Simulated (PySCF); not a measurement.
C$_{3}$H$_{11}$NOSn, singlet, at a GFN2-xTB geometry (such geometries of metal compounds can be far from the true shape) (all electrons, no relativity), with bond 9-1 at 2.4 times its length.

Input for PySCF:
```python
from pyscf import gto, scf, mcscf
import numpy

mol = gto.M(
    atom='''
C     2.64551812   -0.42774250   -0.72588208
O     1.30790355   -0.77795271   -0.88051862
Sn   -0.29270489    0.06380600    0.06950807
C    -0.04956952    2.24483228    0.18148561
C    -1.91056493   -0.83763574   -1.06883797
N    -0.36228894   -0.66283792    1.98873289
H     2.84119332    0.60888170   -1.01581412
H     3.00032965   -0.57277088    0.29981517
H     4.03034577   -1.99913158   -2.30237246
H    -0.88780348    2.66796661    0.72082235
H    -0.01551816    2.65612650   -0.82157852
H     0.87230027    2.48572937    0.70149556
H    -2.31111232   -0.12147508   -1.77695547
H    -2.69239837   -1.15060148   -0.38723234
H    -1.51776393   -1.69437958   -1.60370229
H     0.38968028   -0.32557562    2.57952664
H    -0.30569997   -1.67495046    2.01339759
''',
    basis='sto-3g',
    verbose=4,
)

mf = scf.RHF(mol)
mf.kernel()
mc = mcscf.CASSCF(mf, 7, 6)
mc.fix_spin_(ss=0.0)
mc.kernel()
occ = numpy.linalg.eigvalsh(mc.fcisolver.make_rdm1(mc.ci, mc.ncas, mc.nelecas))[::-1]
ss = mc.fcisolver.spin_square(mc.ci, mc.ncas, mc.nelecas)[0]
print('natural occupations', occ.round(4), ' <S^2>', round(ss, 4))
```

### Question
Give the SCF-reference Mulliken (on the basis functions themselves) charges in atom order at the level CASSCF(6,7)/STO-3G run with PySCF.

### Answer
C1 0.03, O2 -0.40, Sn3 1.19, C4 -0.37, C5 -0.37, N6 -0.59, H7 0.04, H8 0.04, H9 -0.16, H10 0.06, H11 0.05, H12 0.05, H13 0.05, H14 0.06, H15 0.06, H16 0.13, H17 0.13

### Question
What SCF-reference HOMO-LUMO gap does CASSCF(6,7)/STO-3G give?

### Answer
7.49 eV

### Question
What SCF-reference HOMO energy does CASSCF(6,7)/STO-3G give?

### Answer
-3.95 eV

### Question
What total energy does CASSCF(6,7)/STO-3G give?

### Answer
-6209.4242 Eh

### Question
Estimate the SCF-reference dipole moment that CASSCF(6,7)/STO-3G returns for this input.

### Answer
3.63 D
